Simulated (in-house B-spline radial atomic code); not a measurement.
Settings and results of a run for Sg5+. Method: Dirac-Hartree-Fock, average of the jj configuration, Fermi nucleus of rms radius 5.96664 fm. Calculated with a radial B-spline atomic code at the basis-set limit.

In the input, a minus or plus after the letter marks the j = l - 1/2 or j = l + 1/2 subshell.

Command:
```bash
python run_scf.py task.json out
```
Settings (nuclear radius in fm, mass in u):
```
Z                106
configuration    1s2 2s2 2p6 3s2 3p6 3d10 4s2 4p6 4d10 4f14 5s2 5p6 5d10 5f14 6s2 6p6 6d-1
hamiltonian      dirac
method           hf
spin_polarised   False
nucleus          fermi
rms_radius       5.96664
atomic_mass      269.12849
speed_of_light   137.035999084
```

Output (hartree, bohr):
```
 radial grid: 70 intervals, B-splines of order 8, outer radius 33.6842 bohr

 iter        energy (Eh)    residual
    1      -40705.318186    3.22e+00
    2      -40716.087825    4.05e-01
    3      -40719.023743    1.13e-01
    4      -40719.161706    4.73e-02
    5      -40719.179169    1.27e-02
    6      -40719.180569    1.50e-03
    7      -40719.180595    8.15e-04
    8      -40719.180612    1.13e-04
    9      -40719.180613    3.28e-06
   10      -40719.180613    5.42e-07

 total energy                    -40719.18061
 kinetic                           54870.6784
 electron-nucleus                -109585.5139
 electron-electron                 13995.6549

 first-order corrections (not in the total)
   Gaunt                            71.4294
   retardation                      -7.3510
   frequency dependence             -1.9854
   self-energy                      65.0856
   Uehling                         -20.7908
   Wichmann-Kroll                    1.2679
   recoil                            0.0428

 orbital      occ     eigenvalue          <r>       <r^2>       <1/r>     <1/r^2>       <r^4>       r_max    small
 1s1/2      2.000     -6105.8929    0.0108774 0.000170397     162.551     82414.4 8.82367e-08    0.006084  1.79e-01
 2s1/2      2.000     -1217.9097    0.0446895  0.00244479     42.6799     15191.1 1.10083e-05     0.03843  4.35e-02
 2p1/2      2.000     -1180.4600    0.0352883  0.00161815     42.8607     5249.84 5.96272e-06     0.02602  4.39e-02
 2p3/2      4.000      -887.3068    0.0475914  0.00276671     26.9012     1000.56 1.51447e-05     0.03694  3.45e-02
 3s1/2      2.000      -326.1390     0.117511     0.01599     15.1739     3682.36 0.000392485      0.1097  1.52e-02
 3p1/2      2.000      -308.7318     0.109352   0.0141226     15.1238     1342.66 0.000323106      0.1005  1.52e-02
 3p3/2      4.000      -238.2015     0.131219   0.0200788      10.892     261.325 0.000633725      0.1217  1.25e-02
 3d3/2      4.000      -211.5645     0.112355   0.0148331     10.7722     147.472 0.000388477     0.09262  1.23e-02
 3d5/2      6.000      -198.7839     0.118491   0.0163701     10.0664      124.71 0.000463908     0.09799  1.17e-02
 4s1/2      2.000       -93.3617     0.252738   0.0723035     6.47373     1048.78  0.00747111      0.2431  5.80e-03
 4p1/2      2.000       -85.0768     0.249041   0.0708061     6.37492     381.134   0.0073303       0.238  5.71e-03
 4p3/2      4.000       -65.2356     0.288808   0.0948507     4.96564     76.8294   0.0130396      0.2768  4.71e-03
 4d3/2      4.000       -52.3517     0.281345   0.0912059     4.78782     42.1483   0.0126837      0.2633  4.47e-03
 4d5/2      6.000       -48.9495     0.292505   0.0983529     4.53721     35.7865    0.014683      0.2738  4.23e-03
 4f5/2      6.000       -32.0111     0.273111   0.0862587     4.30329     22.2249   0.0126643      0.2262  3.86e-03
 4f7/2      8.000       -31.0466     0.278344     0.08944     4.20999     21.1577   0.0135536      0.2307  3.77e-03
 5s1/2      2.000       -24.8841     0.510198    0.291167     2.93229     293.836    0.118147      0.4905  2.05e-03
 5p1/2      2.000       -21.2681     0.522568    0.306869     2.82195     103.112    0.133488       0.498  1.94e-03
 5p3/2      4.000       -15.9154     0.603095    0.408327     2.28996     21.0428    0.236717      0.5723  1.56e-03
 5d3/2      4.000       -10.5806     0.650129    0.479725     2.07276     10.5214    0.343338      0.5989  1.32e-03
 5d5/2      6.000        -9.7758     0.676823    0.519598      1.9703     8.88792    0.402841       0.622  1.23e-03
 5f5/2      6.000        -3.5811     0.839869    0.828526     1.54986     4.04834     1.21021      0.6965  8.03e-04
 5f7/2      8.000        -3.4321     0.859167     0.86697     1.51097     3.81093      1.3258      0.7107  7.70e-04
 6s1/2      2.000        -5.8534      1.08838     1.32193      1.2608     65.4519     2.47958       1.008  5.49e-04
 6p1/2      2.000        -4.5826      1.17266     1.54012     1.15791     20.9594     3.42619       1.071  4.75e-04
 6p3/2      4.000        -3.4983      1.38908      2.1552    0.934728     4.01155     6.67665       1.262  3.37e-04
 6d3/2      1.000        -2.1502      1.77264     3.53807    0.717524     1.47258      18.751       1.553  2.02e-04
```


For the Dirac Hamiltonian the kinetic term is c α·p + (β - 1)c².

Run time: the calculation behind this took 1.5 s (wall time) on one thread (processor not recorded).
